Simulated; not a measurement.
Values are calculated unless marked as measured or tabulated.
Species: the curium ion Cm+. Configuration: [Hg] 5f7 6p5.5 7s2 6f0.5 (fractional occupations, a model configuration). Code: a radial shooting solver on a logarithmic mesh with Libxc functionals. Model: scalar-relativistic Kohn-Sham, revPBE, spin-polarised, spherical densities, finite nucleus; open shells are filled with parallel spins first (spin-orbit coupling, left out, can overturn this in heavy ions); Fermi nuclear charge, rms radius 5.8153 fm.

Local quantities along the radius. ELF = 1/(1 + alpha^2) is the electron localisation function; alpha = (tau - tau_W)/tau_unif compares the Pauli kinetic energy density with that of the uniform gas (summed over spins); 4 pi r^2 rho is in e/bohr. tau is taken from the large components.

r (bohr)	ELF	alpha	4 pi r^2 rho
0.001255	0.999	0.02314	36.48
0.001771	0.999	0.02938	53.98
0.002518	0.998	0.04049	77.09
0.003552	0.996	0.06117	102.9
0.00505	0.989	0.1066	127.0
0.007124	0.956	0.2152	140.0
0.01013	0.792	0.5125	136.3
0.01429	0.440	1.128	124.4
0.02032	0.357	1.342	130.3
0.02866	0.622	0.7802	166.8
0.04075	0.740	0.5921	191.1
0.05748	0.475	1.052	163.1
0.08174	0.415	1.187	158.8
0.1153	0.700	0.6540	185.1
0.1639	0.413	1.193	131.8
0.2312	0.497	1.006	126.2
0.3288	0.694	0.6644	118.4
0.4638	0.309	1.494	54.94
0.6595	0.619	0.7845	43.79
0.9303	0.505	0.9906	27.05
1.323	0.495	1.009	13.95
1.866	0.450	1.105	5.983
2.653	0.187	2.082	1.829
3.742	0.497	1.006	0.7196
5.321	0.036	5.208	0.1629
7.506	0.006	13.40	0.06211
10.67	0.009	10.47	0.05264
15.06	0.002	21.65	0.01252
21.41	0.000	127.6	0.0006154

On this mesh the ELF has minima near r = 0.017, 0.069, 0.19, 0.46, 1.1, 2.7 bohr, which separate the shells, and maxima near 0.041 (0.74), 0.12 (0.70), 0.33 (0.69), 0.78 (0.62), 1.6 (0.53), 3.7 (0.50).

Run time: the calculation behind this took 0.7 s of wall time on one thread of Arm Neoverse N1. The host was shared, so the time is rough.
